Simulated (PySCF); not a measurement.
Atom-mapped SMILES (the numbers label the heavy atoms): `[CH3:1][O:2][P:3](=[O:4])([O:5][CH3:6])[O:7][CH3:8]`. Each H is labelled by its parent atom.

GIAO PBE0/pcSseg-1 shifts (PySCF 2.14.0 with density-fitted response routines, gas phase, non-relativistic, equivalent atoms averaged), each against references optimised in the same way as the molecule (TMS, H2O, H3PO4).

On the GFN2-xTB geometry: C1/C6/C8 54.4, O4 120.9, O2/O5/O7 74.6, P3 7.4, H(C1)/H(C6)/H(C8) 3.93 ppm.

Problem. What changes on the PBE0-D3(BJ)/def2-SVP geometry?

Solution. 
```
            atoms  δ (ppm)  change
         C1/C6/C8     53.1    -1.3
               O4    128.4    +7.5
         O2/O5/O7     76.4    +1.8
               P3     -0.5    -7.9
H(C1)/H(C6)/H(C8)     3.67   -0.26
```

Bonds between heavy atoms that differ most (equivalent bonds averaged): P3–O4 1.466 → 1.479 Å, O2–P3 1.594 → 1.600 Å. Mean change of bonds to hydrogen: C–H +0.009 Å.

Of two timed runs behind this (PBE0/pcSseg-1 NMR shielding; inputs of 17 atoms), the shorter took 20 s of wall time and the longer 32 s, on one thread of Intel Xeon 6975P-C or Intel Xeon Platinum 8375C. The hosts were shared with other jobs.
